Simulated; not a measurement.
The numbers below are computed, except where a source is named.
Lr LXXV, 29 electrons, occupied as [Ar] 3d10 4s1.

Level of theory: scalar-relativistic Kohn-Sham, r2SCAN, spin-polarised, spherical densities, finite nucleus; open shells are filled with parallel spins first (spin-orbit coupling, left out, can overturn this in heavy ions); meta-GGA in the generalised Kohn-Sham scheme; Fermi nuclear charge, rms radius 5.95 fm (estimated from 0.836 A^(1/3) + 0.57 fm) (a radial shooting solver on a logarithmic mesh with Libxc functionals).

Energy parts (hartree):
| part | energy |
|---|---|
| total | -32137.2176 |
| kinetic | 41086.2248 |
| electron-nucleus | -77201.6956 |
| Hartree | 4353.9703 |
| exchange-correlation | -375.7171 |

Orbitals (lengths in bohr, moments of r in powers of bohr; <r^-3> diverges for s and p1/2):
| orbital | occ. | eigenvalue (hartree) | <r^-3> |
|---|---|---|---|
| 1s up | 1 | -5849.585 | - |
| 1s down | 1 | -5849.492 | - |
| 2s up | 1 | -1297.808 | - |
| 2s down | 1 | -1297.753 | - |
| 2p up | 3 | -1067.319 | 78660 |
| 2p down | 3 | -1067.265 | 78660 |
| 3s up | 1 | -469.6585 | - |
| 3s down | 1 | -469.5601 | - |
| 3p up | 3 | -405.9692 | 21030 |
| 3p down | 3 | -405.8599 | 21030 |
| 3d up | 5 | -362.4119 | 2088 |
| 3d down | 5 | -362.2996 | 2089 |
| 4s up | 1 | -234.4338 | - |
| 4s down | 0 | -233.3903 | - |

The highest occupied level is 4s up at -6379.3 eV. The density falls to 0.001 e/bohr^3 at r = 0.58 bohr. Spin moment in Bohr magnetons: 1. Summed over all electrons, <r^2> = 0.3903 bohr^2, which gives a Langevin (diamagnetic) susceptibility term of -0.309 x 10^-6 cm^3/mol. For comparison, the ionisation energy in NIST's Atomic Spectra Database is 6390 eV (theoretical). In exact Kohn-Sham theory the highest level is minus the ionisation energy, but local and semilocal functionals leave it too shallow, through self-interaction and a potential that decays too fast; potentials with the right tail come closer. The spin density at the nucleus is 107311 e/bohr^3 (1s 433, 2s 160, 3s 87, 4s 106631). The electron density at the nucleus is 1.774e+07 e/bohr^3 (large components only).

Cost: the calculation behind this took 0.13 s on one thread (processor not recorded).
